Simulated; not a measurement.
**Two structures, one formula**

The two ends of one reaction step of CH$_{4}$FGaS, singlet (PBE0-D4/def2-TZVP).

A:

Ga1  (0.009, -0.204, -0.499)
F2  (1.339, -0.683, -1.551)
S3  (-1.938, -0.517, -1.455)
H4  (-1.367, -0.992, -2.575)
C5  (0.420, 0.498, 1.267)
H6  (0.997, -0.240, 1.827)
H7  (1.029, 1.398, 1.167)
H8  (-0.489, 0.739, 1.818)
(Å)

B:

```tsv
atom	x (Å)	y (Å)	z (Å)
Ga1	-0.7710	-0.0477	-0.1895
F2	0.7972	-0.7759	-1.8380
S3	-2.1367	-0.5745	-1.6163
H4	-0.0933	-0.8873	-2.1962
C5	0.3819	0.4952	1.2568
H6	0.9947	-0.3527	1.5654
H7	1.0355	1.2982	0.9137
H8	-0.2082	0.8445	2.1042
```

Program: an electronic-structure code. Basis: def2-TZVPP. Cores are frozen in the correlated methods. Filled d shells of the heavier atoms are correlated. The def2 sets are not built for correlating such inner shells, so the correlated values are less sure here. B3LYP uses VWN-RPA correlation.

Q: Which structure is lower at CCSD(T), and by how much? (To be estimated.)

A: The calculation gives: A, by 1.279 eV (electronic energy, against the other). By their contacts, A is CH₄FGaS ([CH3][Ga]([F])[SH]) and B is a complex of CH₃GaS ([CH3][Ga][S]) + HF.

All methods give the same order:

| method | E(B) − E(A) (eV) |
| --- | --- |
| SPW92 | 0.988 |
| PBE-D4 | 1.052 |
| BLYP-D4 | 1.105 |
| r2SCAN-D4 | 1.212 |
| B97M-V | 1.234 |
| PBE0-D4 | 1.180 |
| B3LYP-D4 | 1.207 |
| r2SCAN0-D4 | 1.272 |
| BHLYP-D4 | 1.364 |
| CAM-B3LYP-D4 | 1.308 |
| wB97X-V | 1.356 |
| wB97M-V | 1.243 |
| B2PLYP | 1.233 |
| PBE-QIDH | 1.276 |
| RPA on PBE | 1.277 |
| HF | 1.598 |
| MP2 | 1.231 |
| CCSD | 1.357 |
| CCSD(T) | 1.279 |

T1 diagnostic: at most 0.015.

Labels in which every atom is bracketed show which atoms are joined, not bond orders.

For scale, one of the runs: CCSD(T)/def2-TZVPP, 208 basis functions (an equivalent command: `dft run in.yaml --threads 4`). Hardware: 4 CPU threads, shared host. Wall time 52 s; peak host memory 2.8 GiB.
